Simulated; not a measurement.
Reactions of `B[O][AlH][BH2]`.

Calculated with an electronic-structure code (gas phase, PBE0-D4/def2-TZVP geometries, no zero-point term in ΔE). CCSD(T)/CBS is the MP2 limit (def2-TZVPP, def2-QZVPP) plus CCSD(T) − MP2 in def2-TZVPP, frozen cores. This one scheme is used for every species. Double bonds are as drawn, so ΔE can hold a change between cis and trans. Functionals use def2-TZVPP. B3LYP here is the variant with VWN-RPA as its local correlation; programs differ in this. For Ga, Ge outer-core shells are correlated without core-valence functions, which leaves a few kJ/mol of doubt a bond. Scalar relativity is left out up to krypton. One conformer a species, not always the lowest.

| reaction | B3LYP-D4 (kJ/mol) |
| --- | --- |
| `B[O][AlH][BH2]` + `C[SiH2][SiH](C)F` → `B[O][AlH][CH3]` + `B[SiH2][SiH](C)F` | -29 |
| `B[O][AlH][BH2]` + `CO[SiH](F)[SiH3]` → `B[SiH](F)OC` + `[BH2][AlH][O][SiH3]` | 63 |
| `B[O][AlH][BH2]` + `OC(F)Cl` → `BOC(F)Cl` + `[BH2][AlH][OH]` | 21 |
| `B[O][AlH][BH2]` + `[SiH3][GeH2][SiH3]` → `[BH2][GeH2][SiH3]` + `[BH2][AlH][O][SiH3]` | 69 |
| `B[O][AlH][BH2]` + `[SH][GaH][Cl]` → `B[S][GaH][Cl]` + `[BH2][AlH][OH]` | 62 |
| `B[O][AlH][BH2]` + `C/C(S)=C/N` → `B/C=C(\C)S` + `B[O][AlH][NH2]` | -211 |
| `B[O][AlH][BH2]` + `[Cl][AlH][Cl]` → `[BH2][AlH2]` + `B[O][Al]([Cl])[Cl]` | 15 |
| `B[O][AlH][BH2]` + `[F][Zn][CH2]S` → `B[O][AlH][CH2]S` + `[BH2][Zn][F]` | -45 |
| `B[O][AlH][BH2]` + `O[CH2][GeH3]` → `BO[CH2][GeH3]` + `[BH2][AlH][OH]` | -8 |
| `B[O][AlH][BH2]` + `[CH3][AlH][CH2][GeH3]` → `[BH2][AlH][AlH][CH3]` + `BO[CH2][GeH3]` | 244 |

(1) Give the CCSD(T)/CBS values in the same order. (Best estimate.)

Largest T1 diagnostic: 0.016, for `[BH2][Zn][F]`.

## Answers

(1) The program gave: -26, 55, 16, 61, 54, -212, 15, -40, -10, 252 kJ/mol.

Wall times of runs on species here (4 to 14 atoms): PBE0-D4/def2-TZVPP single point (27 runs), 0.65 to 5.5 s each; PBE0-D4/def2-TZVP vibrational analysis (23 runs), 11 s to 5 min each. They ran on 2 to 4 threads of various AMD EPYC, Arm Neoverse and Intel Xeon processors (where recorded). Some hosts were shared, so the times are rough. The program was a development build.
